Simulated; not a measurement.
Trial structure: [HI2Si]+ (intended: bonds I1–Si2, Si2–I3, Si2–H4), positions of I1 and Si2 exchanged; pre-relaxed with PBE/def2-TZVP with def2 ECPs. The geometry shown is the pre-relaxed one.

```xyz
4

I     -1.0792    -1.3110     0.0587
Si    -3.2634    -0.4583     0.0612
I      2.4054     0.1057    -0.0370
H      1.9372     1.6636    -0.0831
```
Charge +1, spin multiplicity 1.

The numbers are results of frozen-core MP2/def2-TZVP with def2 ECPs, restricted as run, not measurements.

After 24 energy evaluations the energy has fallen by 4.57 kJ/mol and it ends as separated ISi + HI (closest contact I1···I3 3.9 Å, total charge +1). The end point (Cs): very flat minimum (lowest mode 12 cm⁻¹; its symmetry is not resolved).

Final geometry:
```xyz
4

I     -1.3465    -0.5366     0.0368
Si    -3.5657    -1.1603     0.0889
I      2.4719     0.0499    -0.0361
H      2.4403     1.6470    -0.0897
```

Another start of this set ends 180.9 kJ/mol lower at this level (the intended structure, bonds I1–Si2, Si2–I3, Si2–H4; C2v). Which piece holds the charge is not read from the run. Bonds are judged by distance (1.2 times the sum of covalent radii, 1.32 for bridging hydrogen, 1.5 where pieces are held stiffly; atoms across a flat four-ring of two O, N, S or halogen bridges, and doubly bridged s-block atoms, are not joined).
